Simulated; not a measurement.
A set of 12 reactions (hydrogen abstraction), with CCSD(T)/CBS values in kJ/mol:

```json
{"reaction": "`[SeH][SnH3]` + F• → `[SeH][SnH2]`• + H–F", "ΔE": "-266.9"}
{"reaction": "`[SiH]Br` + F• → `[Si]Br`• + H–F", "ΔE": "-273.1"}
{"reaction": "`[CH3][AlH][S]C` + `[CH3]`• → `[CH3][Al][S]C`• + CH₄", "ΔE": "-102.7"}
{"reaction": "`F[SiH2][SiH2]F` + `[SiH3]`• → `F[SiH][SiH2]F`• + SiH₄", "ΔE": "-4.5"}
{"reaction": "`COC=O` + `[OH]`• → `CO[C]=O`• + H₂O", "ΔE": "-82.9"}
{"reaction": "`F[SiH2][SiH2]F` + Cl• → `F[SiH][SiH2]F`• + HCl", "ΔE": "-48.2"}
{"reaction": "`[SiH]Br` + `[SiH3]`• → `[Si]Br`• + SiH₄", "ΔE": "-84.1"}
{"reaction": "`F[SiH2][SiH2]F` + `[CH3]`• → `F[SiH][SiH2]F`• + CH₄", "ΔE": "-69.9"}
{"reaction": "`[MgH][SH]` + Cl• → `[Mg][SH]`• + HCl", "ΔE": "-138.3"}
{"reaction": "`NBCl` + `[SiH3]`• → `N[B]Cl`• + SiH₄", "ΔE": "64.4"}
{"reaction": "`[CH3][GeH]([CH3])[CH3]` + `[SiH3]`• → `[CH2][GeH]([CH3])[CH3]`• + SiH₄", "ΔE": "53.7"}
{"reaction": "`[CH3][GeH]([CH3])[CH3]` + `F[C](F)F`• → `[CH2][GeH]([CH3])[CH3]`• + `FC(F)F`", "ΔE": "-18.3"}
```

Program: an electronic-structure code. Geometries: PBE0-D4/def2-TZVP. ΔE: electronic, gas phase. CCSD(T)/CBS adds triple-zeta CCSD(T) − MP2 to the extrapolated MP2 energy (def2 sets, frozen cores). This one scheme is used for every species, atoms too. DFT in def2-TZVPP. B3LYP here is the variant with VWN-RPA as its local correlation; programs differ in this. Open shells (•) are unrestricted, without spin–orbit coupling. Spin–orbit coupling would lower the free atoms: a little for Cl, F. Elements past krypton have def2 core potentials. For Br, Ge, Mg, Se, Sn outer-core shells are correlated without core-valence functions, so the limit isn't a true one: a few kJ/mol of doubt a bond, and 10 to 20 or more in all where bonds break to atoms. Scalar relativity is left out up to krypton. One conformer a species, not always the lowest.

Give the mean, mean absolute and largest difference (level minus CCSD(T)/CBS, kJ/mol) for: r2SCAN-D4, PBE0-D4, B3LYP-D4, ωB97X-V, ωB97M-V, PBE0, B3LYP, MP2/def2-TZVPP, SCS-MP2/def2-TZVPP, CCSD/def2-TZVPP, MP2/def2-QZVPP, SCS-MP2/def2-QZVPP, HF/CBS(def2), CCSD/CBS(def2). (Estimate.)

The program gave:
| level | mean | mean absolute | largest |
| --- | --- | --- | --- |
| r2SCAN-D4 | -3.1 | 6.0 | -20.1 |
| PBE0-D4 | -2.2 | 8.0 | -21.3 |
| B3LYP-D4 | -0.4 | 4.3 | 9.7 |
| ωB97X-V | 3.5 | 5.6 | 16.5 |
| ωB97M-V | 2.2 | 4.4 | 15.4 |
| PBE0 | -2.5 | 7.6 | -20.2 |
| B3LYP | -0.8 | 4.0 | 7.9 |
| MP2/def2-TZVPP | -5.0 | 9.0 | -24.4 |
| SCS-MP2/def2-TZVPP | 1.8 | 3.8 | -9.0 |
| CCSD/def2-TZVPP | 6.0 | 7.0 | 19.5 |
| MP2/def2-QZVPP | -7.0 | 10.6 | -23.1 |
| SCS-MP2/def2-QZVPP | 0.0 | 2.1 | -6.2 |
| HF/CBS(def2) | 30.0 | 38.3 | 106.9 |
| CCSD/CBS(def2) | 2.9 | 4.1 | 7.2 |

The largest T1 diagnostic in the set is 0.020, for `CO[C]=O`• (customary mark 0.045).

CCSD(T)/CBS is a level of theory with its own doubt, and the functionals carry their triple-zeta basis error, so these figures describe this set and don't rank the functionals.

Wall times of runs on species here (2 to 14 atoms): PBE0-D4/def2-TZVPP single point (26 runs), 0.15 to 23 s each on 2 to 4 threads, plus one NVIDIA H100 GPU for one of the runs; r2SCAN-D4/def2-TZVPP single point (26 runs), 0.45 to 23 s each on 2 to 4 threads, plus one NVIDIA H100 GPU for one of the runs; wB97X-V/def2-TZVPP single point (26 runs), 0.4 to 20 s each on 2 to 4 threads, plus one NVIDIA H100 GPU for one of the runs; CCSD(T)/def2-TZVPP single point (26 runs), 0.25 s to 15 min each on 2 to 4 threads, plus one NVIDIA H100 GPU for 2 of the runs; CCSD(T)/def2-QZVPP single point (14 runs), 0.75 to 44 s each on 2 to 4 threads, plus one NVIDIA H100 GPU for one of the runs; PBE0-D4/def2-TZVP vibrational analysis (25 runs), 0.8 s to 4.1 min each on 2 to 4 threads, plus one NVIDIA H100 GPU for one of the runs. They ran on various AMD EPYC, Arm Neoverse and Intel Xeon processors (where recorded). Some hosts and some GPUs were shared, so the times are rough. The program was a development build.
